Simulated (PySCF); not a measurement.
Spinor energies of Rf⁷⁷⁺ (rutherfordium, charge +77)

Start: [Ar] 3d9; 3d3/2 filled at m_j = -3/2, -1/2, +1/2, +3/2; 3d5/2 filled at m_j = -3/2, -1/2, +1/2, +3/2, +5/2. Calculated with PySCF 2.14 in an uncontracted even-tempered set (15 s from 31 bohr⁻², ratio 2.8; 13 p from 40 bohr⁻², ratio 2.8; 8 d from 40 bohr⁻², ratio 2.8; 3 f from 140 bohr⁻², ratio 3): generalised Hartree-Fock with the X2C-1e Hamiltonian and a Gaussian nucleus; one run each with spin-orbit coupling (SO) switched off, then screened by Boettger's factors.

```json
{"spinor shell": "1s1/2", "electrons": "2", "ε, spin-free (eV)": "-163777.8", "ε, screened SO (eV)": "-163605.7", "weight of nominal j (screened SO)": "1.000", "rms radius, screened SO (bohr)": "0.0125"}
{"spinor shell": "2s1/2", "electrons": "2", "ε, spin-free (eV)": "-36902.0", "ε, screened SO (eV)": "-36848.1", "weight of nominal j (screened SO)": "1.000", "rms radius, screened SO (bohr)": "0.0507"}
{"spinor shell": "2p1/2", "electrons": "2", "ε, spin-free (eV)": "-30403.6", "ε, screened SO (eV)": "-35892.3", "weight of nominal j (screened SO)": "1.000", "rms radius, screened SO (bohr)": "0.0418"}
{"spinor shell": "2p3/2", "electrons": "4", "ε, spin-free (eV)": "-30403.6", "ε, screened SO (eV)": "-28664.6", "weight of nominal j (screened SO)": "1.000", "rms radius, screened SO (bohr)": "0.0530"}
{"spinor shell": "3s1/2", "electrons": "2", "ε, spin-free (eV)": "-13574.0", "ε, screened SO (eV)": "-13558.7", "weight of nominal j (screened SO)": "1.000", "rms radius, screened SO (bohr)": "0.128"}
{"spinor shell": "3p1/2", "electrons": "2", "ε, spin-free (eV)": "-11759.2", "ε, screened SO (eV)": "-13145.4", "weight of nominal j (screened SO)": "1.000", "rms radius, screened SO (bohr)": "0.120"}
{"spinor shell": "3d3/2", "electrons": "4", "ε, spin-free (eV)": "-10519.9", "ε, screened SO (eV)": "-10727.9", "weight of nominal j (screened SO)": "1.000", "rms radius, screened SO (bohr)": "0.120"}
{"spinor shell": "3d5/2", "electrons": "5", "ε, spin-free (eV)": "-10519.9", "ε, screened SO (eV)": "-10377.8", "weight of nominal j (screened SO)": "1.000", "rms radius, screened SO (bohr)": "0.125"}
```

Where does 3p3/2 lie, and what is the 3p spin-orbit splitting (screened SO)?

At -11302.0 eV, 1843.5 eV above 3p1/2.

```
   quantity     spin-free   screened SO
E (hartree)  -32277.21972  -32478.40111
        M_J           5/2           5/2
       ⟨J²⟩         8.750         8.750
       ⟨L²⟩         6.000         6.312
       ⟨S²⟩         0.750         1.063
```

Each row is a mean over spinors that exchange with the open shell spreads, by up to 39.991 eV (3p3/2).

Breit and QED terms are absent; they matter most for the inner s and p1/2 levels.

Densities and radii are taken from the X2C orbitals without a picture-change correction, which distorts them close to the nucleus.

Without spin-orbit coupling the j labels of p, d and f shells carry no meaning; the spin-free column gives the mean over the occupied spinors of each nl shell.

Time and hardware: the PySCF run behind this took 7.7 s of wall time on one thread of Arm Neoverse V1. The host was shared, so the time is rough. Work shared with other runs, such as the integrals, isn't counted.
